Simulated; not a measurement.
A set of 12 reactions (ligand exchange), with CCSD(T)/CBS values in kJ/mol:

```tsv
reaction	ΔE
`OCOB[SeH]` + H₂Se → `[SeH][SeH]` + `BOCO`	65.1
`[OH][Sn][SH]` + CH₃SH → `C[S][Sn][OH]` + H₂S	1.4
`CC[O][Al]([F])[F]` + `O[SiH3]` → `[F][Al]([F])[O][SiH3]` + `CCO`	-26.0
`[CH3][AlH][O][SiH3]` + `N=C=O` → `[CH3][AlH][N]=C=O` + `O[SiH3]`	13.4
`C[Se][InH][Cl]` + NH₃ → `[NH2][InH][Cl]` + `C[SeH]`	100.5
`CN[SiH2][AlH2]` + NH₃ → `CN[SiH2]N` + `[AlH3]`	-70.9
`C[Si](F)(F)C#N` + `N=C=O` → `C[Si](F)(F)N=C=O` + `C#N`	-72.7
`F[SiH](Cl)O[SiH3]` + `O[SiH3]` → `[SiH3]O[SiH](Cl)O[SiH3]` + H–F	15.6
`F[B](F)[AlH2]` + `C[SeH]` → `C[Se]B(F)F` + `[AlH3]`	-85.0
`O[SiH](F)CS` + `C=N` → `C=N[SiH](O)F` + CH₃SH	-49.7
`[OH][Sn]([F])([F])[F]` + `O[SiH3]` → `[F][Sn]([F])([F])[O][SiH3]` + H₂O	-17.1
`NC(O)(F)O[SiH3]` + `O[Si](Cl)(Cl)Cl` → `[SiH3]O[Si](Cl)(Cl)Cl` + `NC(O)(O)F`	-24.5
```

Gas-phase electronic energies from the program, PBE0-D4/def2-TZVP geometries. CCSD(T)/CBS adds triple-zeta CCSD(T) − MP2 to the extrapolated MP2 energy (def2 sets, frozen cores). This one scheme is used for every species. DFT in def2-TZVPP. B3LYP here is the variant with VWN-RPA as its local correlation; programs differ in this. Elements past krypton have def2 core potentials. For In, Se, Sn outer-core shells are correlated without core-valence functions, which leaves a few kJ/mol of doubt a bond. Scalar relativity is left out up to krypton. One conformer a species, not always the lowest.

(1) Give the mean, mean absolute and largest difference (level minus CCSD(T)/CBS, kJ/mol) for: r2SCAN-D4, PBE0-D4, B3LYP-D4, ωB97X-V, B2PLYP, r2SCAN, PBE0, B3LYP, HF/def2-TZVPP, MP2/def2-TZVPP, CCSD/def2-TZVPP, CCSD(T)/def2-TZVPP, MP2/def2-QZVPP, HF/CBS(def2). (An estimate is asked.)

The largest T1 diagnostic in the set is 0.018, for `N=C=O` (customary mark 0.02).

CCSD(T)/CBS is a level of theory with its own doubt, and the functionals carry their triple-zeta basis error, so these figures describe this set and don't rank the functionals.

## Answers

(1) The calculation gave: 
| level | mean | mean absolute | largest |
| --- | --- | --- | --- |
| r2SCAN-D4 | 2.3 | 3.4 | 9.6 |
| PBE0-D4 | 2.7 | 3.6 | 13.2 |
| B3LYP-D4 | 0.0 | 2.6 | -11.1 |
| ωB97X-V | 0.7 | 3.1 | 7.0 |
| B2PLYP | 0.1 | 3.9 | 9.6 |
| r2SCAN | 2.5 | 3.6 | 10.8 |
| PBE0 | 3.4 | 4.9 | 12.5 |
| B3LYP | 1.2 | 5.9 | 15.1 |
| HF/def2-TZVPP | -5.3 | 9.5 | -20.0 |
| MP2/def2-TZVPP | -1.3 | 2.7 | -9.4 |
| CCSD/def2-TZVPP | -0.5 | 2.1 | -5.9 |
| CCSD(T)/def2-TZVPP | 0.3 | 1.3 | -4.8 |
| MP2/def2-QZVPP | -1.7 | 2.6 | -9.7 |
| HF/CBS(def2) | -5.9 | 10.2 | -21.4 |

Wall-clock times of runs on species here (2 to 13 atoms): PBE0-D4/def2-TZVPP single point (40 runs), 0.15 to 7 s each on 2 to 8 threads, plus one NVIDIA H100 GPU for 2 of the runs; wB97X-V/def2-TZVPP single point (40 runs), 0.4 to 17 s each on 2 to 8 threads, plus one NVIDIA H100 GPU for 2 of the runs; MP2/def2-QZVPP single point (30 runs), 3.2 to 48 s each on 2 to 8 threads, plus one NVIDIA H100 GPU for 2 of the runs; PBE0-D4/def2-TZVP vibrational analysis (34 runs), 0.8 s to 5.1 min each on 2 to 8 threads. They ran on various AMD EPYC, Arm Neoverse and Intel Xeon processors (where recorded). Some hosts and some GPUs were shared with other jobs. The program was a development build.
